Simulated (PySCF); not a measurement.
All of these have the formula C5H7N3O. The calculation used TDDFT B3LYP/def2-SVPD, vertical, gas phase, core orbitals frozen in the response (PySCF). Geometries: GFN2-xTB; one conformer of each isolated species. Triplets are in the Tamm–Dancoff approximation.

A. `CC(=O)n1cc(C)nn1`
B. `CC(=O)C1=CN(C)N=N1`
C. `COc1nnnc(C)c1`
D. `C(=O)c1n(c(nn1)C)C`

Lowest singlet levels (six at most, fewer where fewer were computed) with oscillator strengths:

1. 4.33 eV (f 0.003); 4.83 eV (f 0.000); 4.97 eV (f 0.060); 6.22 eV (f 0.191); 6.46 eV (f 0.000); 6.76 eV (f 0.007); T1 3.73 eV
2. 3.74 eV (f 0.001); 3.98 eV (f 0.000); 5.15 eV (f 0.347); 5.76 eV (f 0.026); 5.94 eV (f 0.001); 6.22 eV (f 0.004); T1 3.28 eV
3. 3.33 eV (f 0.004); 4.12 eV (f 0.000); 4.27 eV (f 0.000); 5.09 eV (f 0.003); 5.27 eV (f 0.025); 5.97 eV (f 0.033); T1 2.49 eV
4. 3.96 eV (f 0.000); 5.00 eV (f 0.000); 5.60 eV (f 0.004); 5.65 eV (f 0.242); 5.76 eV (f 0.003); 6.16 eV (f 0.018); T1 3.47 eV

Question: Match each spectrum to its molecule.

Answer: 1 = A, 2 = D, 3 = C, 4 = B.
- A: S1 at 4.33 eV, HOMO-1→LUMO (94%); Löwdin shares by element: HOMO carbon 52% or more, nitrogen 27% or more (atoms not listed hold the other 21%); LUMO nitrogen 27% or more, carbon 20% or more, oxygen 20% (atoms not listed hold the other 32%); HOMO -7.57 and LUMO -2.07 eV; point group Cs, 2 of its 6 listed states under f = 0.0005.
- B: S1 at 3.96 eV, HOMO→LUMO (97%); Löwdin shares by element: HOMO oxygen 64%, carbon 29% or more; LUMO carbon 51% or more, oxygen 22% (atoms not listed hold the other 26%); HOMO -7.20 and LUMO -1.65 eV.
- C: S1 at 3.33 eV, HOMO→LUMO (100%); Löwdin shares by element: HOMO nitrogen 85%, carbon 5% or more; LUMO nitrogen 41% or more, carbon 33% or more (atoms not listed hold the other 26%); HOMO -6.54 and LUMO -1.90 eV; point group Cs, 2 of its 6 listed states under f = 0.0005.
- D: S1 at 3.74 eV, HOMO→LUMO (62%), HOMO-2→LUMO (37%); Löwdin shares by element: HOMO nitrogen 76% or more, carbon 16% or more; LUMO carbon 35% or more, oxygen 25%, nitrogen 14% or more (atoms not listed hold the other 25%); HOMO -7.25 and LUMO -2.25 eV; point group Cs, 1 of its 6 listed states under f = 0.0005.

Timing: 4 timed runs behind this (TDDFT B3LYP/def2-SVPD; inputs of 16 atoms) took 45 s to 1.9 min of wall time each, on one thread of Arm Neoverse V1 (where recorded). Some hosts were shared with other jobs, which can slow a run.
